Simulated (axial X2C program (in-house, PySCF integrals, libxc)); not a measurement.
Values are calculated unless marked as measured or tabulated.
TsF⁺: input and output of an EOM-IP-CCSD run

Program: an axial X2C code built on PySCF integrals.

Input and command:
```json
{"zs": [117, 9], "q": 1, "bas": ["dyall-cv3z", "dyall-av3z"], "r0": 2.29, "eom": "ip", "rq": 0, "thr": -1.0, "nmax": 95, "grid": [1, 0.96, 1.045, 0.92, 1.09, 1.15]}
```
```bash
python soeom_b.py task.json out
```

Keys: zs atomic numbers; q charge; bas basis sets; r0 starting distance in Å; eom kind of EOM run; rq charge at which the geometry is sought; thr threshold in hartree for freezing inner shells (an s shell follows its p shell); nmax most natural virtual spinors; grid distances as factors.

Output at R = 2.222 Å (near the PBE0 minimum at charge 0 of the determinant lowest at the starting distance; the state shown can have its own minimum elsewhere), reference TsF:

```
two-component X2C + atomic mean field  HF
basis functions 236  fitting functions 1166  grid points 5081
iter        total energy     max residual
   1     -53488.200273901     1.20e+01
   2     -53489.618056658     3.01e-02
   3     -53489.623450245     1.13e-02
   4     -53489.626689610     3.53e-03
   5     -53489.626928319     6.53e-04
   6     -53489.626945191     2.79e-04
   7     -53489.626949723     1.78e-04
   8     -53489.626951738     3.69e-05
   9     -53489.626951890     7.94e-06
  10     -53489.626951897     2.24e-06
  11     -53489.626951897     6.76e-07
converged
one-electron -71930.52785253  Coulomb 19049.21220150  exact exchange -785.75649127  xc functional 0.00000000  nuclear repulsion 250.77569896  atomic mean-field constant -73.33050856
correlated 14  virtual 244  natural virtual 94  E(MP2) -0.372545789  MP2 remainder -0.020970570
iter   CCSD correlation   residual
   1     -0.345904747   1.37e-01
   2     -0.354426667   7.32e-02
   3     -0.357738299   2.49e-02
   4     -0.357779930   1.06e-02
   5     -0.357724587   4.05e-03
   6     -0.357753375   1.37e-03
   7     -0.357749026   3.90e-04
   8     -0.357744343   1.11e-04
   9     -0.357747440   3.90e-05
  10     -0.357746349   1.57e-05
  11     -0.357746617   7.37e-06
  12     -0.357746570   3.84e-06
  13     -0.357746532   1.78e-06
  14     -0.357746519   8.27e-07
(T) -0.011631421  T1 0.0243  D1 0.0578  max T2 0.079
EOM-IP-CCSD roots
2*Omega      energy/Eh   energy/eV  one-particle weight
    1       0.42950188     11.6873      0.546
    1       0.43876097     11.9393      0.614
    1       0.45570409     12.4003      0.626
    1       0.61675836     16.7829      0.002
    3       0.29924713      8.1429      0.975
    3       0.44774565     12.1838      0.916
    3       0.61284004     16.6762      0.000
    5       0.61503608     16.7360      0.000
```
T1 in the output is the amplitude norm over the root of the electron number; divide by √2 for the Lee–Taylor value.

Reference electrons by ω block (each with its −ω partner): 1/2: 34, 3/2: 19, 5/2: 8, 7/2: 2. Root energies count from the CCSD energy of the reference. The reference need not be the lowest state of its species. All roots sought are printed; those with a small one-particle weight need a further excitation, are placed far too high, and may in truth lie low or lowest. Inner shells are frozen, and levels at this size can be off by some tenths of an eV.

Time and hardware: the calculation behind this (2 atoms in its input) needed 9.3 s (wall time) on one thread of AMD EPYC 7B13 (Zen 3). The host was shared, so the time is rough.
